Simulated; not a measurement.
Isomers of C$_{3}$H$_{10}$AuP (singlet), relaxed with PBE0-D4/def2-SVP; total energies from the program at PBE-QIDH/def2-TZVP.

| isomer | description | energy (Eh) |
| --- | --- | --- |
| A | Au(PMe3)H (C₃H₁₀AuP) | -596.95515 |
| B | Au(PMe2H)Me (C3H10AuP) | -596.94585 |

In the def2 sets Au takes a core potential; there is no spin–orbit coupling. Correlated methods freeze 8 core orbitals; core or outer-core shells of Au are correlated, in sets that lack core-valence functions.

A: The test of the restricted singlet for broken spin symmetry was undecided. B: The test of the restricted singlet for broken spin symmetry was undecided.

**Question.** Work out the relative energies (1 Eh = 2625.5 kJ/mol) and the Boltzmann populations at 800 K from electronic energies alone (R = 8.314 J/mol/K).

**Answer.** ΔE: A 0.0, B 24.4 kJ/mol. RT = 6.65 kJ/mol. Factors exp(−ΔE/RT): A 1, B 0.0255; sum 1.026. Populations: A 97.5 %, B 2.5 %. Zero-point energy, vibrational entropy and symmetry numbers are left out and can shift these; an error of 4 kJ/mol changes a ratio by a factor of 1.8. Over the other density-functional and correlated levels in def2 sets, the gap between A and B ranges from 14 to 32 kJ/mol.

Timing: of two timed runs behind this (inputs of 15 atoms), the shorter took 7 s of wall time and the longer 7.5 s, on 4 threads of Arm Neoverse V1. Launch command: `dft run in.yaml --threads 4 --pin off --events-out ev --progress --plain --max-ram 4787MiB`. The hosts were shared, and the program was a development build.
